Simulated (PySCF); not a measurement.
No relativistic terms, one averaged value for each set of equivalent atoms, one conformer, no solvent model. Geometry: GFN2-xTB; GIAO PBE0/pcSseg-1 shieldings; PySCF 2.14.

Shifts are taken against calculated references (same method and geometry level): TMS for $^{1}$H, $^{13}$C. Shifts are as computed. Against solution values, carbons near 30 ppm lie about +3 ppm off and those near 130 ppm about +5 ppm. Of 1211 compounds with measured shifts, 218 miss one by over three times the rms of a fit or turn the order of signals round; such compounds aren't used in these exercises.

**Question.** Order these molecules by the shift of their most shielded carbon, lowest δ first.
A. CC[C@@H]1[C@H]2C[C@@H]12
B. C#CC(C)(C)C
C. N#C[C@@H]1CCC[C@@]2(F)O[C@@H]12

**Answer.** A (4.8 ppm, three-membered-ring carbon), C (21.0 ppm, sp3 CH2 in a ring), B (27.6 ppm, propargylic quaternary sp3 carbon).

**Question.** Order these molecules by the shift of their most shielded carbon-bound hydrogen, lowest δ first.
A. CC[C@@H]1[C@H]2C[C@@H]12
B. C#CC(C)(C)C
C. Cc1ccc2cnnn2c1
D. C1C[C@H]2C[C@@H]1C2

**Answer.** A (0.19 ppm, hydrogen on a three-membered-ring carbon), D (0.79 ppm, hydrogen on an sp3 CH2 in a ring), B (1.30 ppm, hydrogen on a methyl carbon), C (2.57 ppm, hydrogen on a methyl carbon on an aromatic ring).

**Question.** How many $^{13}$C and $^{1}$H signals does each give (equivalence by symmetry and fast rotation, but not about amide C–N or C=N bonds)? `C=C1CC(C)C1`, `Cc1ccc2cnnn2c1`, `C#CC(C)(C)C`, `N#C[C@@H]1CCC[C@@]2(F)O[C@@H]12`, `C1C[C@H]2C[C@@H]1C2`, `CC[C@@H]1[C@H]2C[C@@H]12`

**Answer.** C=C1CC(C)C1: 5 C, 5 H; Cc1ccc2cnnn2c1: 7 C, 5 H; C#CC(C)(C)C: 4 C, 2 H; N#C[C@@H]1CCC[C@@]2(F)O[C@@H]12: 7 C, 8 H; C1C[C@H]2C[C@@H]1C2: 3 C, 4 H; CC[C@@H]1[C@H]2C[C@@H]12: 5 C, 6 H.

Cost: 6 timed runs behind this (PBE0/pcSseg-1 NMR shielding; inputs of 16 to 18 atoms) took 15 s to 2.2 min of wall time each (median 25 s), on one thread (processor not recorded).
